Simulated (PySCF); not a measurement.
Isomers C5H11N3Si:

A. `n1(C(C)C)ncc([SiH3])n1`
B. `N[SiH](N)Cn1cccc1`
C. `Cc1ncnn1[SiH](C)C`

Spectrum 1. $^{13}$C{$^{1}$H} NMR (computed): δ 147.6 (CH), 137.4 (C), 57.9 (CH), 25.4 (CH3).

Spectrum 2. $^{13}$C{$^{1}$H} NMR (computed): δ 162.7 (C), 158.1 (CH), 15.6 (CH3), -0.9 (CH3).

Spectrum 3. $^{13}$C{$^{1}$H} NMR (computed): δ 122.2 (CH), 114.7 (CH), 40.5 (CH2).

Theoretical values (PySCF): NMR shieldings at PBE0/pcSseg-1/GIAO, geometry from GFN2-xTB. Non-relativistic, no solvent, single conformer, fast rotation and ring inversion assumed for equivalent nuclei.

Scale: $^{13}$C (σref 186.93) vs TMS (reference shieldings calculated alike). Shifts are as computed. Against solution values, carbons near 30 ppm lie about +3 ppm off and those near 130 ppm about +5 ppm (rms about the fit 2.1 ppm; single classes can miss by 10 ppm). Of 1328 compounds with measured shifts, 309 miss one by over three times the rms of a fit or turn the order of signals round; such compounds aren't used in these exercises. Signals without a measured value on file couldn't be tested in this way; 1H shifts scatter by 0.2 ppm about their fit, and single ones miss by 0.5 ppm.

Question: Match each spectrum to its structure.

Answer: 1–A, 2–C, 3–B.

- Spectrum 1 (A): 4 $^{13}$C signals; δC 147.6 is an aromatic CH next to a ring nitrogen; δC 57.9 is an sp3 CH bonded to N.
- Spectrum 2 (C): 4 $^{13}$C signals; δC 15.6 is a methyl carbon on an aromatic ring; δC -0.9 is a methyl carbon bonded to Si.
- Spectrum 3 (B): 3 $^{13}$C signals; δC 40.5 is an sp3 CH2 bonded to N and Si; δC 122.2 is an aromatic CH next to a ring nitrogen.

Time and hardware: 3 timed runs behind this (PBE0/pcSseg-1 NMR shielding; inputs of 20 atoms) took 77 s to 2.4 min of wall time each, on one thread of Arm Neoverse N1 (where recorded). Some hosts were shared with other jobs.
